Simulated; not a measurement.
Ce II, 57 electrons, occupied as [Xe] 4f1 5d2.

All-electron calculation, Dirac Kohn-Sham, PBE, spin-unpolarised, spherical densities, point nucleus; open shells are shared between the two j in proportion to 2j + 1; speed of light set to 274.072 atomic units (2 times the physical value, a model run). Program: a radial shooting solver on a logarithmic mesh with Libxc functionals.

Energy parts (eV):
| part | energy |
|---|---|
| total | -235054.38 |
| kinetic | 238817.87 |
| electron-nucleus | -559821.47 |
| Hartree | 91500.80 |
| exchange-correlation | -5551.57 |

Orbitals (lengths in bohr, moments of r in powers of bohr; <r^-3> diverges for s and p1/2):
| orbital | occ. | eigenvalue (eV) | <r^2> | <r^-3> |
|---|---|---|---|---|
| 1s1/2 | 2 | -38753.52 | 0.0008930 | - |
| 2s1/2 | 2 | -6070.117 | 0.01432 | - |
| 2p1/2 | 2 | -5738.984 | 0.01065 | - |
| 2p3/2 | 4 | -5636.605 | 0.01096 | 6664 |
| 3s1/2 | 2 | -1308.807 | 0.09581 | - |
| 3p1/2 | 2 | -1166.365 | 0.09056 | - |
| 3p3/2 | 4 | -1146.378 | 0.09240 | 1313 |
| 3d3/2 | 4 | -885.0068 | 0.07566 | 218.0 |
| 3d5/2 | 6 | -880.3027 | 0.07619 | 213.0 |
| 4s1/2 | 2 | -266.1306 | 0.4916 | - |
| 4p1/2 | 2 | -213.0261 | 0.5256 | - |
| 4p3/2 | 4 | -208.7415 | 0.5357 | 282.0 |
| 4d3/2 | 4 | -117.0572 | 0.6351 | 38.81 |
| 4d5/2 | 6 | -116.2299 | 0.6391 | 37.82 |
| 4f5/2 | 0.428571 | -11.4725 | 1.450 | 4.587 |
| 4f7/2 | 0.571429 | -11.3815 | 1.458 | 4.556 |
| 5s1/2 | 2 | -41.4018 | 2.802 | - |
| 5p1/2 | 2 | -27.1083 | 3.579 | - |
| 5p3/2 | 4 | -26.4957 | 3.660 | 40.28 |
| 5d3/2 | 0.8 | -7.4268 | 9.174 | 2.571 |
| 5d5/2 | 1.2 | -7.3729 | 9.264 | 2.494 |
| 6s1/2 | 0 | -7.1878 | 20.48 | - |
| 6p1/2 | 0 | -4.7405 | 31.20 | - |
| 6p3/2 | 0 | -4.6834 | 31.77 | 3.771 |

The highest occupied level is 5d5/2 at -7.373 eV. The density falls to 0.001 e/bohr^3 at r = 4.34 bohr.

Cost: the run behind this took 0.24 s (wall time) on one thread of Arm Neoverse N1. The host was shared with other jobs, which can slow a run.
